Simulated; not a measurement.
Results of a calculation; reference values are marked as such.
Q: Cf VI, 93 electrons, occupied as [Rn] 5f(5/2: 6, 7/2: 1). Code: a radial shooting solver on a logarithmic mesh with Libxc functionals. Model: Dirac Kohn-Sham, BLYP, spin-unpolarised, spherical densities, finite nucleus; Fermi nuclear charge, rms radius 5.84 fm (estimated from 0.836 A^(1/3) + 0.57 fm). Some entries of the table are withheld. Estimate them.

orbital,occ.,eigenvalue (eV),<r> (bohr)
1s1/2,2,-135182.1,0.01240
2s1/2,2,-25926.48,0.05117
2p1/2,2,-25094.17,0.04100
2p3/2,4,-19827.37,0.05208
3s1/2,2,-6723.501,0.1336
3p1/2,2,-6335.147,0.1249
3p3/2,4,-5101.666,0.1448
3d3/2,4,-4486.418,(1)
3d5/2,6,-4245.769,(2)
4s1/2,2,-1822.118,0.2887
4p1/2,2,-1642.012,0.2858
4p3/2,4,-1310.194,0.3240
4d3/2,4,-1024.246,0.3182
4d5/2,6,-964.6879,0.3293
4f5/2,6,-588.0106,0.3131
4f7/2,8,-571.6829,0.3184
5s1/2,2,-465.2059,0.5894
5p1/2,2,-391.5369,0.6078
5p3/2,4,-306.7314,0.6873
5d3/2,4,-198.2106,(3)
5d5/2,6,-185.4626,(4)
6s1/2,2,-115.2355,1.257
6p1/2,2,-91.9709,1.370
6p3/2,4,-76.1403,1.571
5f5/2,6,-66.3439,1.039
5f7/2,1,-64.3900,1.061

A: 
(1) 3d3/2 <r> (bohr): 0.1244
(2) 3d5/2 <r> (bohr): 0.1301
(3) 5d3/2 <r> (bohr): 0.7524
(4) 5d5/2 <r> (bohr): 0.7791

Time and hardware: the run behind this took 0.17 s of wall time on one thread (processor not recorded).
